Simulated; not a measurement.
Reactions of `O[BH][SbH2]`.

Calculated with an electronic-structure code (gas phase, PBE0-D4/def2-TZVP geometries, no zero-point term in ΔE). CBS: MP2 limit from def2 TZ/QZ plus the TZ coupled-cluster correction, frozen cores. This one scheme is used for every species. Functionals use def2-TZVPP. def2 core potentials past Kr. For Ga, Sb outer-core shells are correlated without core-valence functions, which leaves a few kJ/mol of doubt a bond. Scalar relativity is left out up to krypton. One conformer a species, not always the lowest.

```json
{"reaction": "`O[BH][SbH2]` + NH₃ → `NBO` + `[SbH3]`", "CCSD(T)/CBS(def2) (kcal/mol)": "-26.2"}
{"reaction": "`O[BH][SbH2]` + `N#CO` → `N#COBO` + `[SbH3]`", "CCSD(T)/CBS(def2) (kcal/mol)": "-29.2"}
{"reaction": "`O[BH][SbH2]` + `FCCl` → `OBC(F)Cl` + `[SbH3]`", "CCSD(T)/CBS(def2) (kcal/mol)": "-0.9"}
{"reaction": "`O[BH][SbH2]` + `[OH][GaH2]` → `[GaH2][O][SbH2]` + `BO`", "CCSD(T)/CBS(def2) (kcal/mol)": "0.2"}
{"reaction": "`O[BH][SbH2]` + `[NH2][AlH2]` → `OB[NH][AlH2]` + `[SbH3]`", "CCSD(T)/CBS(def2) (kcal/mol)": "?"}
{"reaction": "`O[BH][SbH2]` + `N[SiH](O)F` → `N[SiH](F)[O][SbH2]` + `BO`", "CCSD(T)/CBS(def2) (kcal/mol)": "?"}
{"reaction": "`O[BH][SbH2]` + H₂O → `[OH][SbH2]` + `BO`", "CCSD(T)/CBS(def2) (kcal/mol)": "3.4"}
{"reaction": "`O[BH][SbH2]` + H₂S → `OBS` + `[SbH3]`", "CCSD(T)/CBS(def2) (kcal/mol)": "-16.2"}
```

Task: Fill in the missing values. (Best estimate.)

Result: The calculation gave: `O[BH][SbH2]` + `[NH2][AlH2]` → `OB[NH][AlH2]` + `[SbH3]`: -23.5 kcal/mol; `O[BH][SbH2]` + `N[SiH](O)F` → `N[SiH](F)[O][SbH2]` + `BO`: -1.7 kcal/mol.

Largest T1 diagnostic: 0.016, for `[GaH2][O][SbH2]`.

Wall-clock times of runs on species here (3 to 10 atoms): PBE0-D4/def2-TZVPP single point (19 runs), 0.2 to 3.9 s each; PBE0-D4/def2-TZVP vibrational analysis (19 runs), 0.8 s to 3.2 min each. They ran on 2 to 4 threads of various AMD EPYC, Arm Neoverse and Intel Xeon processors (where recorded). Some hosts were shared, and the program was a development build.
